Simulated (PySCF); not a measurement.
Geometry (Å), atoms numbered from 1 in this order:
```xyz
20

W     0.5346   -0.0267   -1.1127
S     0.3636   -0.0064    1.4644
C    -0.7610   -1.3371    1.9432
C    -0.6456    1.4184    1.9298
H    -1.7105   -1.2607    1.3951
H    -0.9348   -1.2998    3.0280
H    -0.2667   -2.2830    1.6860
H    -1.5950    1.4201    1.3758
H    -0.8293    1.4010    3.0136
H    -0.0710    2.3173    1.6719
C     0.6772   -0.0483   -3.1089
O     0.7500   -0.0626   -4.2570
C     2.5952   -0.0565   -0.9637
O     3.7381   -0.0703   -0.9035
C    -1.5154    0.0022   -1.2261
O    -2.6627    0.0149   -1.2670
C     0.5736    2.0314   -1.1511
O     0.5954    3.1774   -1.1814
C     0.5170   -2.0855   -1.1132
O     0.5098   -3.2319   -1.1238
```

Geometry: PBE0-D3(BJ)/def2-SVP; GIAO shifts from PySCF 2.14.0 with density-fitted response routines, gas phase, scalar relativity only through the core potential, averaged over equivalent atoms.

At KT2/pcSseg-1 (def2-TZVP on W) (298 basis functions):
| atoms | δ (ppm) |
| --- | --- |
| S2 | -39.9 |
| C11 | 198.2 |
| C13/C15/C17/C19 | 191.1 |
| C3/C4 | 33.7 |
| H5/H6/H7/H8/H9/H10 | 2.27 |
| O12 | 401.4 |
| O14/O16/O18/O20 | 387.4 |

Shifts are taken against calculated references (same method and geometry level): CS2 for ³³S (σref 518.69); ¹³C (σref 183.22) and ¹H (σref 31.18) against TMS; ¹⁷O (σref 330.66) vs H2O.

Task: Estimate the result of repeating the calculation with PBE0/pcSseg-1 (def2-TZVP on W).

Result: 
```
             atoms  δ at PBE0/pcSseg-1 (def2-TZVP on W)  change
                S2                                -78.1   -38.2
               C11                                220.7   +22.5
   C13/C15/C17/C19                                214.0   +22.9
             C3/C4                                 32.2    -1.5
H5/H6/H7/H8/H9/H10                                 2.22   -0.05
               O12                                420.4   +19.0
   O14/O16/O18/O20                                409.6   +22.2
```

Shifts are taken against calculated references (same method and geometry level): CS2 for ³³S (495.66 ppm); ¹³C (184.41 ppm), ¹H (31.27 ppm) against TMS; H2O for ¹⁷O (334.56 ppm).

The largest change is at S2 (sulfur bonded to 2 C, W). Cost: 298 basis functions. The order of the carbon signals is the same at both levels.

W is described by an effective core potential, so it has no shielding of its own here; spin–orbit effects on the atoms bonded to it, which can be large, are absent, and the values of these neighbours are rough. Unscaled 17O shifts of doubly bonded oxygen tend to come out too high, by tens of ppm or more. Experimental scales use liquid or dissolved standards, which lie at an offset from isolated H2O (liquid H2O: subtract about 36 ppm).

Wall time of the runs with 20 atoms in the input: KT2/pcSseg-1 W:def2-TZVP NMR shielding, 48 s; PBE0/pcSseg-1 W:def2-TZVP NMR shielding, 56 s. They ran on 2 threads of AMD EPYC 9R45. Each time covers all that its run computed. The hosts were shared, so the times are rough.
